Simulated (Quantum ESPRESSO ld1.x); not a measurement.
The numbers below are computed, except where a source is named.
Species: Fm. Configuration: [Rn] 5f12 7s2. Code: ld1.x of Quantum ESPRESSO 7.5. Model: scalar-relativistic Kohn-Sham, LDA (Slater exchange, VWN5 correlation), spin-polarised, spherical densities, point nucleus; open shells are filled with parallel spins first.

Radial electron density D(r) = 4 pi r^2 rho(r):

```
   r/bohr * D(r) (the largest magnitude, 201, reaches the edge; | marks zero)
 0.001551 |               *
  0.00182 |                 *
 0.002135 |                    *
 0.002506 |                        *
 0.002941 |                           *
 0.003451 |                               *
 0.004049 |                                  *
 0.004752 |                                    *
 0.005577 |                                      *
 0.006597 |                                        *
 0.007741 |                                        *
 0.009085 |                                       *
  0.01066 |                                     *
  0.01251 |                                   *
  0.01468 |                                  *
  0.01723 |                                   *
  0.02022 |                                      *
  0.02373 |                                           *
  0.02784 |                                                *
  0.03267 |                                                     *
  0.03865 |                                                      *
  0.04536 |                                                   *
  0.05323 |                                              *
  0.06246 |                                           *
   0.0733 |                                            *
  0.08602 |                                                *
   0.1009 |                                                     *
   0.1185 |                                                   *
    0.139 |                                            *
   0.1631 |                                    *
    0.193 |                                  *
   0.2265 |                                      *
   0.2658 |                                       *
   0.3119 |                                 *
    0.366 |                       *
   0.4295 |                *
    0.504 |             *
   0.5915 |             *
   0.6941 |            *
   0.8145 |         *
   0.9558 |       *
    1.131 |     *
    1.327 |   *
    1.557 |  *
    1.827 | *
    2.144 |*
    2.516 |*
    2.953 *
    3.465 *
    4.067 *
    4.772 *
    5.645 *
    6.625 *
    7.774 *
    9.123 *
    10.71 *
    12.56 *
```

D(r) has 4 maxima, at r = 0.00715, 0.0374, 0.106, 0.255 bohr, and minima at 0.0150, 0.0661, 0.184 bohr, inside which lie 1.81, 10.72, 30.23 electrons.

Run time: the run behind this needed 0.99 s (wall time) on one thread of Intel Xeon at 2.6 GHz. The host was shared with other jobs.
